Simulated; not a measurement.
Stretching the In1–I4 bond in H2IIn (SMILES [InH2][I]) (multiplicity 1 held, fragments rigid). Energies count from the point at 2.700 Å.
Geometry at that point (charge 0, multiplicity 1):
```xyz
4

In    -0.7264    -1.1355     0.1996
H     -0.0696    -2.1741     1.3945
H     -2.1191    -1.2475    -0.7931
I      0.7129     1.1144    -0.1958
```

Restricted levels (R-, RO-) in cc, def2 and unpolarised 6-31G sets keep to the state of the molecule at rest. Unrestricted levels (U-) break spin symmetry where that is lower. Active spaces are followed from a long bond inwards. Levels need not reach the same state.

Cores are frozen in the correlated methods. Filled d and f shells under p-block atoms count as core.

Codes used: the program with Gaussian orbitals. Values without a source in brackets are computed. In def2 rows elements past Kr take small-core potentials, without spin–orbit coupling.

```csv
level,energy at R = 8.640 Å (kJ/mol)
R-MP2/def2-SVP,[?]
U-SCS-MP2/def2-SVP,309.7
U-CCSD/def2-SVP,303.6
R-CCSD(T)/def2-SVP,33.9
U-CCSD(T)/def2-SVP,308.1
R-CCSDT/def2-SVP,313.2
"SC-NEVPT2 on CASSCF(6,4)/def2-SVP",315.2
"FIC-NEVPT4(SD) on CASSCF(6,4)/def2-SVP",311.0
"FIC-MRCISD+Q on CASSCF(6,4)/def2-SVP",307.4
```

The R-CCSD(T) value of 33.9 kJ/mol is a failure of the method, not the bond's true energy: on a closed-shell reference the perturbative triples grow far too large at long distance and the curve turns over.

Question: Some entries are withheld; supply them.

Answer: 
- R-MP2/def2-SVP, energy at R = 8.640 Å (kJ/mol): 400.7

Doubts at one or more of the structures used: a restricted determinant that unrestricted orbitals would lower (R-MP2/def2-SVP, R-CCSD(T)/def2-SVP, R-CCSDT/def2-SVP); a spin-contaminated determinant (U-SCS-MP2/def2-SVP, U-CCSD/def2-SVP, U-CCSD(T)/def2-SVP); other coupled-cluster roots lie near (R-CCSD(T)/def2-SVP, R-CCSDT/def2-SVP); T1 above 0.05 (R-CCSD(T)/def2-SVP, R-CCSDT/def2-SVP); active orbitals that take no part (SC-NEVPT2 on CASSCF(6,4)/def2-SVP, FIC-NEVPT4(SD) on CASSCF(6,4)/def2-SVP, FIC-MRCISD+Q on CASSCF(6,4)/def2-SVP).
